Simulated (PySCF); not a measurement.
These 9 structures share the formula C7H16O. Computed with PBE0-D3(BJ)/def2-SVP geometry optimisation, gas phase (PySCF). One conformer each; no zero-point energy, no entropy. No frequencies were run at this level. Point groups hold within 0.08 Å.

Question: Rank from lowest to highest electronic energy at this level (kcal/mol).
A. `[CH3:1][CH2:2][CH2:3][O:4][C:5]([CH3:6])([CH3:7])[CH3:8]` with C1–C2–C3–O4 179°, C2–C3–O4–C5 177°
B. `[CH3:1][CH2:2][CH2:3][CH2:4][CH2:5][CH2:6][CH2:7][OH:8]` with C1–C2–C3–C4 -176°, C2–C3–C4–C5 -65°, C3–C4–C5–C6 -179°, C4–C5–C6–C7 68°, C5–C6–C7–O8 180°
C. `[CH3:1][CH2:2][O:3][CH2:4][C:5]([CH3:6])([CH3:7])[CH3:8]` with C1–C2–O3–C4 74°, C2–O3–C4–C5 173° (neo-PeOEt)
D. `[CH3:1][CH:2]([CH3:3])[C@@H:4]([CH3:5])[C@@H:6]([CH3:7])[OH:8]` with C1–C2–C4–C5 168°, C2–C4–C6–C7 160°, C4–C6–O8–H -65°
E. `[CH3:1][CH2:2][CH2:3][CH2:4][CH2:5][O:6][CH2:7][CH3:8]` with C1–C2–C3–C4 180°, C2–C3–C4–C5 -178°, C3–C4–C5–O6 63°, C4–C5–O6–C7 179°, C5–O6–C7–C8 77°
F. `[CH3:1][CH2:2][CH2:3][O:4][C@H:5]([CH3:6])[CH2:7][CH3:8]` with C1–C2–C3–O4 180°, C2–C3–O4–C5 -178°, C3–O4–C5–C6 -80°, O4–C5–C7–C8 -60°
G. `[CH3:1][CH:2]([CH3:3])[O:4][C:5]([CH3:6])([CH3:7])[CH3:8]` with C1–C2–O4–C5 119°
H. `[CH3:1][CH2:2][CH2:3][CH2:4][O:5][CH:6]([CH3:7])[CH3:8]` with C1–C2–C3–C4 -177°, C2–C3–C4–O5 59°, C3–C4–O5–C6 82°, C4–O5–C6–C7 -151°
I. `[CH3:1][CH2:2][CH2:3][C@@H:4]([CH3:5])[O:6][CH2:7][CH3:8]` with C1–C2–C3–C4 177°, C2–C3–C4–C5 176°, C3–C4–O6–C7 151°, C4–O6–C7–C8 -85° (2-ethoxypentane)

Answer: D (0.0), G (1.8), A (4.0), B (4.3), F (4.5), C (5.3), I (5.3), H (5.6), E (8.0).

As drawn, the lowest has an O–H bond, which the highest lacks. Neighbours under 2.5 kcal/mol apart (CC(C)[C@@H](C)[C@@H](C)O and CC(C)OC(C)(C)C; CC(C)OC(C)(C)C and CCCOC(C)(C)C; CCCOC(C)(C)C and CCCCCCCO; CCCCCCCO and CCCO[C@H](C)CC; others) can change places with a better method, another conformer or zero-point energy.

```
                  SMILES      E (Eh)  E rel (kcal/mol)  dipole (D)  point group       A, B, C (MHz)
CC(C)[C@@H](C)[C@@H](C)O  -350.95115               0.0        1.54           C1    2564, 1395, 1336
          CC(C)OC(C)(C)C  -350.94828               1.8        1.18           Cs    2941, 1375, 1214
            CCCOC(C)(C)C  -350.94469               4.0        1.06      near Cs  3922, 942.2, 928.4
                CCCCCCCO  -350.94424               4.3        1.66           C1  8067, 571.8, 555.5
          CCCO[C@H](C)CC  -350.94392               4.5        0.99           C1  3335, 947.4, 785.0
            CCOCC(C)(C)C  -350.94278               5.3        1.13           C1    3608, 1047, 1013
         CCC[C@@H](C)OCC  -350.94270               5.3        1.18           C1   2480, 1215, 889.4
              CCCCOC(C)C  -350.94220               5.6        1.13           C1  3709, 944.6, 827.9
                CCCCCOCC  -350.93835               8.0        1.14           C1  4249, 723.4, 665.4
```

As an exercise, what shares would exp(−E/RT) give at 1000 K from these electronic energies alone (no entropy, no degeneracies)?

RT = 1.987 kcal/mol: CC(C)[C@@H](C)[C@@H](C)O 50.8 %, CC(C)OC(C)(C)C 20.5 %, CCCOC(C)(C)C 6.6 %, CCCCCCCO 5.7 %, CCCO[C@H](C)CC 5.2 %, CCOCC(C)(C)C 3.6 %, CCC[C@@H](C)OCC 3.5 %, CCCCOC(C)C 3.0 %, CCCCCOCC 0.9 %.

Timing: 9 timed runs behind this (PBE0-D3(BJ)/def2-SVP geometry optimisation; inputs of 24 atoms) needed 41 s to 5 min of wall time each (median 2.2 min), on one thread of Arm Neoverse V1 (where recorded). Some hosts were shared, so the times are rough.
